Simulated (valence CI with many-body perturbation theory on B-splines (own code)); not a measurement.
Values are calculated unless marked as measured or tabulated.
## Bh IV: what the settings do

Method: relativistic CI+MBPT: four valence electrons over a frozen Dirac-Fock core [Rn] 5f14, radial functions for each j: 6 s, 6 p, 5 d, 5 f, 1 g, with the one-electron correlation potential Σ1, the two-electron term Σ2, the three-electron term Σ3, Breit, model QED; selected CI, second order for the rest, scaled by the run's own slope (own B-spline code, finite nucleus).

No measured levels were compared; by estimate terms of the open shell hold to 2 to 4 % of their energy, and close levels can change places; different configurations can be misplaced against each other by 1,000 to 8,000 cm⁻¹. Only levels of the ground parity were solved; by the run's estimate the other parity begins above the list, which can be wrong where configurations are misplaced.

The reference run has the lowest level (6d3/2^4) J=0 and an ionisation energy of 37.4651 eV. Its largest variational space holds 10000 state functions.

Levels are named by their leading jj configuration (3d3/2^4 stands for four electrons in 3d with j = 3/2), which in mixed levels can hold well under half, so a name can repeat and another be missing. Letters in brackets count levels of one name in rising energy.

Changed runs:
A. QED terms on → off
B. factor on the speed of light 1 → 100; QED terms on → off
C. highest l with Σ1, explicit Σ2 and valence Breit (higher l get mean screening factors) 3 → 1; Breit term on → off
D. cutoff of virtual states (hartree) 22898 → 2.72 (bad on purpose)

Excitation energies of the reference run in cm⁻¹, and shifts in cm⁻¹:

```tsv
Level	Reference	A	D
(6d3/2^3 7s) J=1	8141	-366	-1418
(6d3/2^3 6d5/2) J=1	10438	-119	-616
(6d3/2^3 7s) J=2	11383	-436	-1620
(6d3/2^3 6d5/2) J=2	16064	-106	-731
(6d3/2^3 6d5/2) J=3	18978	-193	
(6d3/2^3 6d5/2) J=4	19135	-28	-414
(6d3/2^2 6d5/2 7s) J=3	20241	-347	
(6d3/2^2 6d5/2 7s) J=2	21780	-418	-1781
(6d3/2^2 6d5/2^2) J=0	22756	-209	-1264
(6d3/2^2 6d5/2 7s) J=1 [a]	23420	-366	-1660
(6d3/2^2 6d5/2^2) J=2 [a]	24336	-360	-1705
(6d3/2^2 6d5/2 7s) J=4 [a]	25288	-484	-2133
Ionisation energy (eV)	37.4651	-0.0047	-0.3975
```

A blank means that the level has no clear partner in that run.

Run B ends with another lowest level, (6d3/2^2 6d5/2^2) J=0, and an ionisation energy of 38.9264 eV.

Run C ends with another lowest level, (6d3/2^3 7s) J=1, and an ionisation energy of 37.1100 eV.

Time and hardware: 5 timed runs behind this took 82 s to 2.1 min of wall time each (median 2 min), on one thread of Intel Xeon Platinum 8259CL (Skylake/Cascade Lake). The hosts were shared, so the times are rough.
